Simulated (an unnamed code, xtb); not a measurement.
Two isomers of C3H8BN

Structure X: `C=CCBN`, a singlet. Structure Y: `C=C(C)BN`, a singlet. Both are isolated molecules in the gas phase, relaxed with PBE-D3(BJ)/def2-SVP; each stands in its lowest conformer found.

Question: Estimate which is lower in electronic energy at CCSD(T)/def2-SVP + ΔMP2/def2-TZVPP, and by roughly how much.

Answer: The CCSD(T)/def2-SVP + ΔMP2/def2-TZVPP calculation puts structure Y lower, by 0.129 eV.

Level by level:

```
                             level             geometry  E(Y) − E(X) (eV)  departure from the last row (eV)  job, with rough time for the two
                          GFN2-xTB             GFN2-xTB              −0.059                            +0.070                      optimisation
                         HF/STO-3G             GFN2-xTB              −0.178                            −0.049               single point, 0.6 s
                r2SCAN-D4/def2-SVP             GFN2-xTB              −0.116                            +0.013               single point, 4.5 s
               PBE-D3(BJ)/def2-SVP  PBE-D3(BJ)/def2-SVP              −0.101                            +0.028                optimisation, 39 s
                       HF/def2-SVP  PBE-D3(BJ)/def2-SVP              −0.133                            −0.004           part of the CCSD(T) run
                      MP2/def2-SVP  PBE-D3(BJ)/def2-SVP              −0.113                            +0.016           part of the CCSD(T) run
                  CCSD(T)/def2-SVP  PBE-D3(BJ)/def2-SVP              −0.114                            +0.015                      single point
CCSD(T)/def2-SVP + ΔMP2/def2-TZVPP  PBE-D3(BJ)/def2-SVP              −0.129                                                  single point, 46 s
```

As drawn, both hold the same kinds of bond in the same numbers. Structure X has 0 methyl groups, Y 1.

None of the levels shown reverses the order. The largest departure from CCSD(T)/def2-SVP + ΔMP2/def2-TZVPP is that of GFN2-xTB, 0.070 eV. The last row adds to CCSD(T) the change of the MP2 difference between the two basis sets, here −0.015 eV.

With harmonic frequencies from PBE-D3(BJ)/def2-SVP (ideal gas, rigid rotor, one conformer each, 298.15 K, 1 atm): the zero-point term adds +0.004 eV; ΔH is −0.122 and ΔG −0.119 eV.

The correlated steps freeze 5 core orbitals. Mirror images aren't counted in ΔG. Codes used: unnamed code, xtb 6.7.1; the last row on 2 threads of Intel(R) Xeon(R) Processor @ 2.70GHz on a shared host.
